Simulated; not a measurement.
Computed with an electronic-structure code on PBE0-D4/def2-TZVP structures; ΔE is electronic, products minus reactants. CCSD(T)/CBS adds triple-zeta CCSD(T) − MP2 to the extrapolated MP2 energy (def2 sets, frozen cores). Functionals use def2-TZVPP. B3LYP here is the variant with VWN-RPA as its local correlation; programs differ in this. For Ga, Se outer-core shells are correlated without core-valence functions, which leaves a few kJ/mol of doubt a bond. Scalar relativity is left out up to krypton.

`CC#CS[SiH3]` + `[GaH2][SeH]` → `C[Se][GaH2]` + `C#CS[SiH3]`  (substitution at a C–C bond)

| level | ΔE (kcal/mol) | difference from CCSD(T)/CBS |
| --- | --- | --- |
| r2SCAN-D4 | 9.0 | 1.9 |
| PBE0-D4 | 9.4 | 2.3 |
| B3LYP-D4 | 8.3 | 1.2 |
| ωB97X-V | 8.7 | 1.6 |
| ωB97M-V | 8.3 | 1.2 |
| B2PLYP | 8.3 | 1.2 |
| PBE | 9.1 | 2.0 |
| PBE0 | 9.8 | 2.7 |
| HF/def2-TZVPP | 10.1 | 3.0 |
| SCS-MP2/def2-TZVPP | 7.3 | 0.2 |
| CCSD(T)/def2-TZVPP | 7.4 | 0.3 |
| HF/def2-QZVPP | 10.1 | 3.0 |
| MP2/def2-QZVPP | 7.2 | 0.1 |
| SCS-MP2/def2-QZVPP | 7.2 | 0.1 |
| MP2/CBS(def2) | 7.1 | 0.0 |
| CCSD/CBS(def2) | 7.6 | 0.5 |
| CCSD(T)/CBS | 7.1 | 0 |

Largest T1 diagnostic among the species: 0.013.

The D4 term adds −0.8 kcal/mol with B3LYP and −0.4 kcal/mol with PBE0; it sums over pairs of atoms, weighted by their polarisabilities, and B3LYP, whose exchange is more repulsive, gets the larger term. In def2-TZVPP, CCSD(T) changes the Hartree–Fock value by −2.7 kcal/mol (the triples alone add −0.5 kcal/mol) and MP2 changes it by −2.8 kcal/mol.

CCSD(T)/CBS has its own doubt, a few kJ/mol and more with outer-core shells, so smaller differences from it don't rank the levels.

Wall times of runs on species here (5 to 11 atoms): PBE0-D4/def2-TZVPP single point (4 runs), 2 to 4 s each; wB97X-V/def2-TZVPP single point (4 runs), 5.5 to 11 s each; MP2/def2-QZVPP single point (4 runs), 11 to 23 s each; PBE0-D4/def2-TZVP vibrational analysis (3 runs), 51 s to 2.4 min each. They ran on 2 to 4 threads of Arm Neoverse V1 (where recorded). Some hosts were shared, so the times are rough. The program was a development build.
